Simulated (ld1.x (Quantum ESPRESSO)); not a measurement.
Building the RRKJ potential for K (PW91, scalar-relativistic).

ld1.x (Quantum ESPRESSO) 7.5 input, shortened:

```
&input
   title='K', zed=19., rel=1, dft='PW91', iswitch=3,
   config='[Ar] 3d-2 4s1 4p0'
 /
 &inputp
   pseudotype=2, tm=.false., lloc=-1, rcloc=1.45,
   nlcc=.true., new_core_ps=.true., rcore=1.55
 /
3
3S  1  0   2.00   0.00  1.65  1.65  0.0
3P  2  1   6.00   0.00  1.70  1.70  0.0
3D  3  2  -2.00   0.05  1.60  1.60  0.0
 &test
   configts(1)='3s2 3p6 4s1 4p0'
 /
```

Occupied shells without a wave of their own: 4s. They enter only through the test configuration that unscreens the potential, and ld1.x also counts them in the model core charge.

All-electron outer shells of the reference configuration (PW91, scalar-relativistic, ld1.x):

```json
{"shell": "2s", "level (eV)": "-353.54", "outermost node (bohr)": "0.11", "outermost maximum (bohr)": "0.32"}
{"shell": "2p", "level (eV)": "-280.39", "outermost node (bohr)": "–", "outermost maximum (bohr)": "0.26"}
{"shell": "3s", "level (eV)": "-35.40", "outermost node (bohr)": "0.48", "outermost maximum (bohr)": "1.07"}
{"shell": "3p", "level (eV)": "-18.88", "outermost node (bohr)": "0.45", "outermost maximum (bohr)": "1.15"}
{"shell": "4s", "level (eV)": "-2.33", "outermost node (bohr)": "1.58", "outermost maximum (bohr)": "4.18"}
{"shell": "4p", "level (eV)": "-0.83", "outermost node (bohr)": "1.88", "outermost maximum (bohr)": "5.71"}
```

Question: Estimate the cutoffs (Ry, on a coarse ladder) from which the occupation-weighted sum of valence levels, in a spherical-Bessel basis at the reference potential, stays within 10 and 1 mRy of its value at 400 Ry.

Answer: 35 Ry and 50 Ry.

Question: Does the potential have ghost states?

Answer: No extra level below or beside the all-electron valence levels (s, p, d, f tested).

Question: Which valence shell sets the plane-wave cutoff?

Answer: 3s: its level needs 40 Ry to come within 1 mRy, against 30 Ry for 4s.

Question: Tests: 3s2 3p6 4s0 4p0; 3s2 3p6 4s0.5 4p0; 3s2 3p6 4s0 4p1; 3s2 3p5 4s1 4p0; 3s1 3p6 4s1 4p0. Which has the largest error in its energy relative to the reference configuration, and how large is it?

Answer: 3s2 3p6 4s0 4p0, with -169 meV (all-electron minus pseudo) on +4.35 eV.

ld1.x takes every shell without a wave as core, so the model core holds the 4s electrons as well and exchange and correlation see them twice. This cancels in the reference configuration, but the file is broken for other ones, and its errors say nothing about a proper core correction.

Timing: the run behind this needed 3.7 s (wall time) on one thread (processor not recorded).
